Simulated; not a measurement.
A set of 12 reactions (group exchange), with CCSD(T)/CBS values in kJ/mol:

| reaction | ΔE |
| --- | --- |
| `O=C1OC1[SiH3]` + `F[CH2][AlH2]` → `[AlH2][CH2][SiH3]` + `O=C1OC1F` | -62.8 |
| `C=C(S)[SiH2][SiH3]` + `C=CBCl` → `C=CB[SiH2][SiH3]` + `C=C(S)Cl` | 175.4 |
| `FB1CS1` + `C[CH2][GaH][CH3]` → `[CH3][GaH][B]1CS1` + `CCF` | 153.5 |
| `B[SiH2][SiH2][SiH2]Cl` + `[CH2]1[NH][AlH]1` → `B[SiH2][CH]1[NH][AlH]1` + `[SiH3][SiH2]Cl` | 31.5 |
| `[SiH3][BH][GaH2]` + `BO` → `OBB[SiH3]` + `[GaH3]` | 19.3 |
| `O[Si](O)(O)F` + `[AlH2][O]CCCl` → `O[Si](O)(O)[O][AlH2]` + `FCCCl` | 16.2 |
| `CO[SiH](C)[SeH]` + `C=C[SiH3]` → `C=C([SiH3])[SeH]` + `CO[SiH2]C` | 111.3 |
| `C=C(S)[SiH2][SiH3]` + `N[SiH](F)Cl` → `N[SiH](F)[SiH2][SiH3]` + `C=C(S)Cl` | 174.6 |
| `CO[SiH](C)[SeH]` + `CO[SiH](C)F` → `CO[Si](C)(F)[SeH]` + `CO[SiH2]C` | 15.1 |
| `C[O][Al]([NH2])[NH2]` + `CC` → `C[CH2][Al]([NH2])[NH2]` + CH₃OH | 141.3 |
| `FC[C@@H](F)[C@@H](F)OC(F)F` + `CF` → `FCC(F)OC(F)F` + `FCCF` | -1.8 |
| `BBB[SeH]` + `C=C` → `C=CB[SeH]` + `BB` | -13.9 |

Gas-phase electronic energies from the program, PBE0-D4/def2-TZVP geometries. CCSD(T)/CBS is the MP2 limit (def2-TZVPP, def2-QZVPP) plus CCSD(T) − MP2 in def2-TZVPP, frozen cores. This one scheme is used for every species. DFT in def2-TZVPP. B3LYP here is the variant with VWN-RPA as its local correlation; programs differ in this. For Ga, Se outer-core shells are correlated without core-valence functions, which leaves a few kJ/mol of doubt a bond. Scalar relativity is left out up to krypton. One conformer a species, not always the lowest. Close contacts that the SMILES don't draw, and that count in the energies: Cl···B 2.10 Å in `B[SiH2][SiH2][SiH2]Cl`.

Give the mean, mean absolute and largest difference (level minus CCSD(T)/CBS, kJ/mol) for: PBE-D4, r2SCAN-D4, B3LYP-D4, ωB97X-V, ωB97M-V, PBE, B3LYP, HF/def2-TZVPP, CCSD/def2-TZVPP, HF/def2-QZVPP, MP2/def2-QZVPP, SCS-MP2/def2-QZVPP, HF/CBS(def2), CCSD/CBS(def2). (Best estimate.)

The calculation gave: 
```json
{"level": "PBE-D4", "mean": "-3.4", "mean absolute": "9.4", "largest": "27.5"}
{"level": "r2SCAN-D4", "mean": "-1.2", "mean absolute": "4.2", "largest": "10.4"}
{"level": "B3LYP-D4", "mean": "-1.6", "mean absolute": "3.2", "largest": "-7.1"}
{"level": "ωB97X-V", "mean": "-2.6", "mean absolute": "2.9", "largest": "-10.4"}
{"level": "ωB97M-V", "mean": "-0.7", "mean absolute": "2.1", "largest": "-8.6"}
{"level": "PBE", "mean": "-4.3", "mean absolute": "9.5", "largest": "-26.8"}
{"level": "B3LYP", "mean": "-3.0", "mean absolute": "5.8", "largest": "-13.1"}
{"level": "HF/def2-TZVPP", "mean": "-3.7", "mean absolute": "13.2", "largest": "-60.4"}
{"level": "CCSD/def2-TZVPP", "mean": "-1.4", "mean absolute": "2.6", "largest": "-9.8"}
{"level": "HF/def2-QZVPP", "mean": "-3.7", "mean absolute": "13.5", "largest": "-61.8"}
{"level": "MP2/def2-QZVPP", "mean": "1.5", "mean absolute": "4.4", "largest": "9.7"}
{"level": "SCS-MP2/def2-QZVPP", "mean": "-0.5", "mean absolute": "4.5", "largest": "-12.9"}
{"level": "HF/CBS(def2)", "mean": "-3.7", "mean absolute": "13.5", "largest": "-61.9"}
{"level": "CCSD/CBS(def2)", "mean": "-0.1", "mean absolute": "2.0", "largest": "-9.2"}
```

The largest T1 diagnostic in the set is 0.016, for `O=C1OC1F` (customary mark 0.02).

CCSD(T)/CBS is a level of theory with its own doubt, and the functionals carry their triple-zeta basis error, so these figures describe this set and don't rank the functionals.

Wall-clock times of runs on species here (4 to 15 atoms): PBE-D4/def2-TZVPP single point (44 runs), 0.65 to 8.6 s each on 2 to 4 threads, plus one NVIDIA H100 GPU for 4 of the runs; B3LYP-D4/def2-TZVPP single point (44 runs), 0.8 to 12 s each on 2 to 4 threads, plus one NVIDIA H100 GPU for 4 of the runs; B97M-V/def2-TZVPP single point (35 runs), 1.6 to 14 s each on 2 to 4 threads, plus one NVIDIA H100 GPU for one of the runs; MP2/def2-QZVPP single point (37 runs), 3.2 to 64 s each on 2 to 4 threads, plus one NVIDIA H100 GPU for 4 of the runs; CCSD(T)/def2-QZVPP single point (7 runs), 7 s to 4.8 min each on 2 threads, plus one NVIDIA H100 GPU for 2 of the runs; PBE0-D4/def2-TZVP vibrational analysis (35 runs), 7.5 s to 6 min each on 2 to 4 threads, plus one NVIDIA H100 GPU for one of the runs. They ran on various AMD EPYC, Arm Neoverse and Intel Xeon processors (where recorded). Some hosts and some GPUs were shared with other jobs. The program was a development build.
